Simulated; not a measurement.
A nudged elastic band was laid between two geometries of AsH6N2 (9 atoms, charge 1, multiplicity 1).

All numbers below come from an electronic-structure code, RKS BLYP-D4/def2-SVP.

| Item | Value |
| --- | --- |
| movable images | 5 |
| climbing image | yes |
| spring | 5.0 eV/Å² |
| optimiser | quadratic models (default) |
| start path | through a guess of the saddle point |
| force threshold | 0.05 eV/Å |
| iteration limit | 60 |
| end points | relaxed |

Initial state:

```xyz
9
Properties=species:S:1:pos:R:3
N -0.907 0.821 -1.194
As -0.725 0.793 0.591
N 0.597 -0.997 0.843
H -1.770 0.474 -1.625
H -0.222 1.199 -1.856
H 0.585 1.611 0.590
H 1.199 -1.137 0.014
H 0.030 -1.853 0.966
H 1.213 -0.912 1.670
```

Final state:

```xyz
9
Properties=species:S:1:pos:R:3
N -0.908 0.825 -1.195
As -0.728 0.789 0.590
N 0.597 -0.998 0.843
H -0.222 1.207 -1.853
H -1.767 0.474 -1.630
H 0.581 1.607 0.591
H 1.200 -1.141 0.015
H 0.034 -1.856 0.971
H 1.214 -0.907 1.668
```

(1) What changes between the two ends?

(2) What energy profile does the band end with?

(3) What is the geometry of the highest image?

(4) What are the harmonic wavenumbers there?

Results:

(1) No bond is made or broken. The dihedral H5–N1–As2–N3 goes from -80 to 102°. The two ends are copies of one structure, up to a mirror image or an exchange of like atoms.

(2) It converged. The highest image is number 3 of 0 to 6, 0.80 eV above the ends, which have the same energy within 2 meV. A vibrational analysis at the climbing image gives one clearly imaginary mode, 549i cm⁻¹: a first-order saddle point. Limits of this set-up: the dipole of an ion depends on the origin.

| image | path coordinate (Å) | energy (eV) | dihedral H5–N1–As2–N3 (°) |
| --- | --- | --- | --- |
| 0 | 0.00 | 0.00 | -80 |
| 1 | 0.76 | 0.13 | -67 |
| 2 | 1.52 | 0.51 | -47 |
| 3 | 2.28 | 0.80 | -10 |
| 4 | 2.86 | 0.54 | 35 |
| 5 | 3.45 | 0.13 | 77 |
| 6 | 4.03 | 0.00 | 102 |

(3) 
```xyz
9
Properties=species:S:1:pos:R:3
N -1.159 0.548 -1.130
As -0.779 0.697 0.687
N 0.623 -0.872 0.739
H -1.156 1.469 -1.595
H -0.557 -0.075 -1.686
H 0.427 1.707 0.695
H 1.366 -0.786 0.022
H 0.149 -1.783 0.603
H 1.086 -0.906 1.666
```

(4) 549i, 141, 205, 409, 501, 578, 676, 715, 793, 841, 907, 1286, 1495, 1568, 1572, 1961, 3302, 3377, 3402, 3409, 3468 cm⁻¹.

The run took 3 min on 1 CPU thread of a shared host.
